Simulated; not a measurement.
Reactions of BClH₄SeSi (`[SiH3]B(Cl)[SeH]`).

Computed with an electronic-structure code on PBE0-D4/def2-TZVP structures; ΔE is electronic, products minus reactants. CCSD(T)/CBS adds triple-zeta CCSD(T) − MP2 to the extrapolated MP2 energy (def2 sets, frozen cores). This one scheme is used for every species. Double bonds are as drawn, so ΔE can hold a change between cis and trans. DFT in def2-TZVPP. Elements past krypton have def2 core potentials. For Ge, Se, Sn, Ti outer-core shells are correlated without core-valence functions, which leaves a few kJ/mol of doubt a bond. Scalar relativity is left out up to krypton. Each species was taken in one conformer, which may not be the lowest.

```tsv
reaction	MP2/CBS(def2) (kJ/mol)	B2PLYP (kJ/mol)	CCSD(T)/CBS(def2) (kJ/mol)
`[SiH3]B(Cl)[SeH]` + `O[SiH]([SiH3])S` → `ClB[SeH]` + `O[SiH](S)[SiH2][SiH3]`	-18	-19	-19
`[SiH3]B(Cl)[SeH]` + `CC(F)(F)Cl` → `CC(F)(F)[SeH]` + `[SiH3]B(Cl)Cl`	-4	-9	-5
`[SiH3]B(Cl)[SeH]` + `[CH3][Ti]([F])([F])[F]` → `CB([SiH3])Cl` + `[F][Ti]([F])([F])[SeH]`	-34	-49	-32
`[SiH3]B(Cl)[SeH]` + `CS[SiH3]` → `CS[SiH2][SeH]` + `[SiH3]BCl`	21	20	19
`[SiH3]B(Cl)[SeH]` + `C=NBC` → `C=NB[SeH]` + `CB([SiH3])Cl`	19	16	18
`[SiH3]B(Cl)[SeH]` + `CO[SiH](N)Cl` → `CO[SiH](N)[SiH3]` + `ClB(Cl)[SeH]`	40	36	39
`[SiH3]B(Cl)[SeH]` + `C[O][GeH]([F])[O]C` → `COB([SiH3])Cl` + `C[O][GeH]([F])[SeH]`	-76	-84	-78
`[SiH3]B(Cl)[SeH]` + `CN[SiH2]F` → `CB(Cl)[SeH]` + `F[SiH2]N[SiH3]`	-163	-154	-153
`[SiH3]B(Cl)[SeH]` + `C/N=C/O` → `O/C=N/[SiH3]` + `CB(Cl)[SeH]`	-144	-136	-133
`[SiH3]B(Cl)[SeH]` + `[Cl][SnH2][SeH]` → `[SiH3]B(Cl)Cl` + `[SeH][SnH2][SeH]`	7	5	7
```

Largest T1 diagnostic: 0.023, for `[F][Ti]([F])([F])[SeH]`.

Wall times of runs on species here (5 to 14 atoms): PBE0-D4/def2-TZVPP single point (28 runs), 1.2 to 6.5 s each on 2 to 4 threads, plus one NVIDIA H100 GPU for 2 of the runs; PBE0-D4/def2-TZVP vibrational analysis (22 runs), 39 s to 7.9 min each on 2 to 4 threads, plus one NVIDIA H100 GPU for one of the runs. They ran on various AMD EPYC, Arm Neoverse and Intel Xeon processors (where recorded). Some hosts and some GPUs were shared, and the program was a development build.
